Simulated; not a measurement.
[Cu(C2H2)2]+ (C4H4Cu⁺), 9 atoms. Hardware: 4 threads of INTEL XEON PLATINUM 8581C on a shared host.

The 6-31G sets use Cartesian d functions. Correlated methods freeze 13 core orbitals.

Task: How many basis functions does each of these runs have, and roughly what does it cost? HF/STO-3G, charge 1 singlet, energy; B2PLYP/def2-TZVP, charge 1 singlet, energy, from earlier orbitals; CCSD(T)/def2-TZVPP, charge 1 singlet, energy, from earlier orbitals; PBE0-D4/def2-TZVP, charge 1 singlet, energy, from earlier orbitals; PBE-D4/def2-TZVP, charge 1 triplet at the geometry of the charge 1 singlet, energy, from earlier orbitals; PBE0-D4/def2-TZVP, charge 0 doublet at the geometry of the charge 1 singlet, energy, from earlier orbitals; PBE-QIDH/def2-TZVP, charge 1 singlet, energy and forces, from earlier orbitals; CAM-B3LYP-D4/def2-TZVP, charge 1 singlet, energy, from earlier orbitals; PBE-D4/def2-TZVP, charge 0 doublet at the geometry of the charge 1 singlet, energy, from earlier orbitals; PBE-D4/def2-SVP, charge 1 singlet, energy, from earlier orbitals; B3LYP-D4/6-31G, charge 1 singlet, energy; PBE0-D4/def2-SVP, charge 2 doublet at the geometry of the charge 1 singlet, energy with a search over starts.

Result: Other jobs shared the machine, so times can vary by a factor of up to 3. A dash marks memory too small to be measured apart from the calling script's.

| run | functions | fitting or Cholesky vectors | wall time | peak host memory (GiB) |
| --- | --- | --- | --- | --- |
| HF/STO-3G, charge 1 singlet, energy | 42 | 485 | 0.15 s | – |
| PBE-D4/def2-SVP, charge 1 singlet, energy, from earlier orbitals | 107 | 1248 | 0.55 s | – |
| B3LYP-D4/6-31G, charge 1 singlet, energy | 73 | 919 | 0.6 s | – |
| PBE0-D4/def2-TZVP, charge 1 singlet, energy, from earlier orbitals | 193 | 1438 | 1.4 s | – |
| CAM-B3LYP-D4/def2-TZVP, charge 1 singlet, energy, from earlier orbitals | 193 | 1438 | 1.6 s | 0.55 |
| PBE-D4/def2-TZVP, charge 0 doublet at the geometry of the charge 1 singlet, energy, from earlier orbitals | 193 | 1349 | 1.8 s | – |
| B2PLYP/def2-TZVP, charge 1 singlet, energy, from earlier orbitals | 193 | 1455 | 2.4 s | – |
| PBE0-D4/def2-TZVP, charge 0 doublet at the geometry of the charge 1 singlet, energy, from earlier orbitals | 193 | 1438 | 3.4 s | 0.68 |
| PBE-D4/def2-TZVP, charge 1 triplet at the geometry of the charge 1 singlet, energy, from earlier orbitals | 193 | 1349 | 4.6 s | 0.55 |
| PBE-QIDH/def2-TZVP, charge 1 singlet, energy and forces, from earlier orbitals | 193 | 1455 | 6 s | 0.68 |
| PBE0-D4/def2-SVP, charge 2 doublet at the geometry of the charge 1 singlet, energy with a search over starts | 107 | 1134 | 6 s | – |
| CCSD(T)/def2-TZVPP, charge 1 singlet, energy, from earlier orbitals | 244 | 1517 | 2.5 min | 2.2 |

Hardware for the timed runs behind this: 4 threads of Intel Xeon Platinum 8581C. The machines were shared, and the program was a development build.
